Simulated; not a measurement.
Trend from Ne4+ to Rn4+: ionisation energy by Delta-SCF between NIST ground configurations, and size. All-electron calculation, scalar-relativistic Kohn-Sham, PBE, spin-polarised, spherical densities, finite nucleus; open shells are filled with parallel spins first (spin-orbit coupling, left out, can overturn this in heavy ions); Fermi nuclear charge, rms radius of each element as measured or else 0.836 A^(1/3) + 0.57 fm. Program: a radial shooting solver on a logarithmic mesh with Libxc functionals.

species      configuration  IE (eV)  NIST (eV)       kind  outermost  <r> outermost (bohr)
Ne4+          [He] 2s2 2p2   127.03     126.25       exp.         2s                 0.772
Ar4+          [Ne] 3s2 3p2   74.880       74.8  semi-emp.         3p                  1.33
Kr4+     [Ar] 3d10 4s2 4p2   64.236       64.7  semi-emp.         4p                  1.59
Xe4+     [Kr] 4d10 5s2 5p2   54.209       54.1  semi-emp.         5p                  1.94
Rn4+              [Hg] 6p2   50.648         53     theory         6p                  2.08

Reference values: NIST Atomic Spectra Database (exp. = measured, semi-emp. = semi-empirical, theory = theoretical value adopted there). Open shells are spherical and high-spin; term and fine-structure splittings are not resolved. Spin-orbit splitting is averaged out at the scalar-relativistic level.

Cost: 10 timed runs behind this needed 0.06 to 0.34 s of wall time each (median 0.17 s), on one thread (processor not recorded).
